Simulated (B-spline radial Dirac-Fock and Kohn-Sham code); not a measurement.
Relativistic shifts of the levels of Pu⁷²⁺

System: the Pu⁷²⁺ ion in the configuration 1s2 2s2 2p6 3s2 3p6 3d4.

Both columns are ΔSCF binding energies of the configuration average from a B-spline atomic structure program: non-relativistic Hartree-Fock with a point nucleus, and Dirac-Fock with a finite nucleus and the Coulomb interaction alone, averaged over the two j levels with weights 2j+1.

```
shell  Hartree-Fock (eV)  Dirac-Fock (eV)  shift (eV)  shift (%)
   1s           111285.8         128395.0   +17109.21     +15.37
   2s            23971.5          28866.7    +4895.26     +20.42
   2p            23402.5          25190.8    +1788.28      +7.64
   3s             9556.7          11011.0    +1454.37     +15.22
   3p             9300.9           9934.0     +633.09      +6.81
   3d             8920.1           9005.5      +85.42      +0.96
```

Relativity binds 1s, 2s, 2p, 3s, 3p, 3d more strongly, among those listed most of all 2s in relative terms.

Values without a named source are computed, but for edge energies of neutral atoms, which are taken from tables.
